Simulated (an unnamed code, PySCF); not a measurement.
Energy difference R1 → P1 + 0.5 P2, each structure at its B3LYP-D3(BJ)/def2-TZVP stationary point, reached from a drawn start (curvature not checked).
R1: C3H9Ga (SMILES [CH3][Ga]([CH3])[CH3]), charge 0, multiplicity 1.
P1: C2H6Ga (SMILES [CH3][Ga][CH3]), charge 0, multiplicity 2.
P2, C2H6 (SMILES CC) (charge 0, multiplicity 1):
```xyz
8

C      0.0000     0.0000     0.7631
C      0.0000     0.0000    -0.7631
H      0.0000     1.0171     1.1602
H     -0.8808    -0.5086     1.1602
H      0.8808    -0.5086     1.1602
H      0.0000    -1.0171    -1.1602
H     -0.8808     0.5086    -1.1602
H      0.8808     0.5086    -1.1602
```

Quantity: the reaction energy.

P less R. No zero-point or thermal terms; singlets are restricted closed shells; open shells are unrestricted; no spin–orbit coupling.

Frozen-core correlation throughout. In cc and def2 sets filled d and f shells under p-block atoms count as core. CBS: X⁻³ extrapolation of the correlation energy, Hartree–Fock from the larger set.

Run with the unnamed code with Gaussian orbitals; PySCF for the D3/D4 terms. Each number belongs to the level named beside it.

Costs are ratios of core time to PBE/def2-TZVPPD (roughly 15 s), for whole runs (searches for the state included, and forces where a run took them) on one shared machine, so rough; each difference counts from 30.06 kcal/mol (MP2/CBS(aug-cc-pVTZ, aug-cc-pVQZ) + ΔCCSD(T)/aug-cc-pVTZ, a level with limits of its own).

A star marks coupled-cluster runs past 200 virtual orbitals, where the program's memory plan changes under this machine's limit, so their costs aren't comparable with smaller runs.

```tsv
level	basis functions	cost	difference (kcal/mol)
SVWN5/def2-TZVPPD	318	×0.7	3.54
PBE/def2-TZVPPD	318	×1	-2.56
PBE-D3(BJ)/def2-TZVPPD	318	×1	-1.93
BLYP/def2-TZVPPD	318	×1	-5.27
BHLYP/def2-TZVPPD	318	×1	-2.66
B3LYP/def2-TZVPPD	318	×2	-3.55
PBE0/def2-TZVPPD	318	×2	-1.63
PBE0-D3(BJ)/def2-TZVPPD	318	×2	-0.96
CAM-B3LYP/def2-TZVPPD	318	×2	-1.19
B2PLYP-D3(BJ)/def2-TZVPPD	318	×3	-1.22
CCSD(T)/aug-cc-pVDZ	186	×7	-1.77
CCSD(T)/aug-cc-pVTZ	404	×700*	-0.73
```

The cheapest listed level whose difference stays within 1.00 kcal/mol: PBE0-D3(BJ)/def2-TZVPPD (-0.96 kcal/mol, cost ×2).
